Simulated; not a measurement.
Species: Si+. Configuration: [Ne] 3s2 3p1 (the NIST ground configuration). All-electron calculation, non-relativistic Kohn-Sham, exchange-only B88, spin-unpolarised, spherical densities, point nucleus. Program: a radial shooting solver on a logarithmic mesh with Libxc functionals.

Unscreened Slater integrals over Kohn-Sham orbitals (eV).

integral     value
F0(3p,3p)   9.8868
F2(3p,3p)   4.9895
F0(3p,3s)   10.741
G1(3p,3s)   6.9972
F0(3p,2p)   13.527
F2(3p,2p)   2.0026
G0(3p,2p)  0.81293
G2(3p,2p)  0.78399
F0(3p,2s)   13.423
G1(3p,2s)  0.63146
F0(3s,3s)   11.867
F0(3s,2p)   15.814
G1(3s,2p)   1.0919
F0(3s,2s)   15.719
G0(3s,2s)  0.86799
F0(2p,2p)   46.577
F2(2p,2p)   21.341
F0(2p,2s)   44.591
G1(2p,2s)   26.586
F0(2s,2s)   43.308

Derived for the open shells (J is the average intra-shell exchange parameter used in DFT+U). 3p: J = F2/5 = 0.9979 eV.

The run behind this needed 0.07 s of wall time on one thread of Arm Neoverse N1. The host was shared with other jobs, which can slow a run.
